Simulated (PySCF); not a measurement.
## Checking a proposed structure

A compound C₅H₇ClN₂Si gives the data below (simulated from a calculation) and was assigned the structure `C=Cc1cnc(Cl)n1[SiH3]`.

$^{13}$C{$^{1}$H} NMR (computed): δ 147.1 (CH2), 145.7 (C), 130.4 (CH), 124.1 (CH), 106.4 (CH).

$^{1}$H NMR (600 MHz, computed): δ 7.96 (d, 1H), 7.30 (m, 1H), 7.20 (d, 1H), 6.89 (m, 1H), 6.57 (m, 1H), 5.80 (s, 2H).

[PySCF 2.14.0 with density-fitted response routines: GFN2-xTB geometry; NMR shieldings at PBE0/pcSseg-1/GIAO; relativity neglected; averaged over atoms made equivalent by symmetry, fast rotation or ring inversion; in vacuum; one conformer]

Chemical shifts δ = σref − σ; $^{1}$H, $^{13}$C against TMS, all at this level.

(1) Compare with the shifts computed for the proposed structure, pairing carbons in order of shift.

(2) Which isomer fits?

Results:

(1) Atom-mapped SMILES (the numbers label the heavy atoms): `[CH2:1]=[CH:2][c:3]1[cH:4][n:5][c:6]([Cl:7])[n:8]1[SiH3:9]`. Hydrogens are named by the atom that carries them.

```csv
atom,computed for proposal,given list,difference
C6,143.4,147.1,-3.7
C3,139.9,145.7,-5.8
C4,135.0,130.4,+4.6
C2,131.0,124.1,+6.9
C1,116.9,106.4,+10.5
```

The rms difference is 6.7 ppm and the largest +10.5 ppm at C1 (terminal =CH2 carbon). The carbon types in order of shift don't match either: C, C, CH, CH, CH2 for the proposal against CH2, C, CH, CH, CH in the data. The proposal doesn't fit.

(2) `C=Nc1ccn([SiH2]Cl)c1`.

Carbon types of the structure: 1 × C, 3 × CH, 1 × CH2, leaving 2 H on heteroatoms. δC 147.1: C=N carbon. δC 145.7: aromatic carbon bearing nitrogen; σ withdrawal by the attached heteroatom moves it downfield of the ring CH carbons. δC 130.4, 124.1: aromatic CH next to a ring nitrogen. δC 106.4: aromatic CH.

Other isomers checked: C=Cc1cc(Cl)n([SiH3])n1 (rms 7.2 ppm); C=Cc1c(Cl)ncn1[SiH3] (rms 7.7 ppm).

The data come from this structure; uniqueness wasn't tested.

Shifts are as computed. Against solution values, carbons near 30 ppm lie about +3 ppm off and those near 130 ppm about +5 ppm. Of 1211 compounds with measured shifts, 218 miss one by over three times the rms of a fit or turn the order of signals round; such compounds aren't used in these exercises. Multiplicities follow the n + 1 count of equivalent neighbours, as no J values were calculated; m marks all less simple cases, F and P coupling included.

Time and hardware: 4 timed runs behind this (PBE0/pcSseg-1 NMR shielding; inputs of 16 atoms) needed 65 to 79 s of wall time each, on one thread of Arm Neoverse N1. The hosts were shared with other jobs.
